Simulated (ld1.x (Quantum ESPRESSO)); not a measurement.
## LDA (PZ) TM semilocal dataset for Pu, scalar-relativistic all-electron reference.

ld1.x (Quantum ESPRESSO) 7.5 input, shortened:

```
&input
   title='Pu', zed=94., rel=1, dft='PZ', iswitch=3,
   config='[Rn] 5f5 6d1 7s2 7p0'
 /
 &inputp
   pseudotype=1, tm=.true., lloc=0,
   nlcc=.true., rcore=1.10
 /
4
7P  2  1   0.00   0.00  3.38  3.38  0.0
6D  3  2   1.00   0.00  2.14  2.14  0.0
5F  4  3   5.00   0.00  1.50  1.50  0.0
7S  1  0   2.00   0.00  2.40  2.40  0.0
 &test
   configts(1)='5f5 6d1 7s2 7p0'
 /
```

Poles of the logarithmic derivatives, all-electron (AE) and pseudo (PS). s: poles at 0.8 (AE) and 0.2, 1.2 (PS) Ry. p: poles at -1.8, 2.0 (AE) and 0.7, 3.2 (PS) Ry. d: poles at 0.3, 3.9 (AE) and 0.3, 3.7 (PS) Ry. f: poles at -0.4, 2.4 (AE) and -0.4, 2.4 (PS) Ry. Test radius 3.67 bohr.

- Cutoffs needed: 110 Ry and 140 Ry (the cutoffs (Ry, on a coarse ladder) from which the occupation-weighted sum of valence levels, in a spherical-Bessel basis at the reference potential, stays within 10 and 1 mRy of its value at 400 Ry)
- Ghost test: no extra level below or beside the all-electron valence levels (p, d, f, s tested); the semilocal form is local in each channel, so this says nothing of the separable form that plane-wave codes build from it (spherical-Bessel basis up to 400 Ry, 20 bohr box)
- Largest excitation error: -2007 meV (all-electron minus pseudo) for 5f4 6d0 7s0 7p0, out of 7 test configurations

Cost: the calculation behind this needed 3.7 s (wall time) on one thread (processor not recorded).
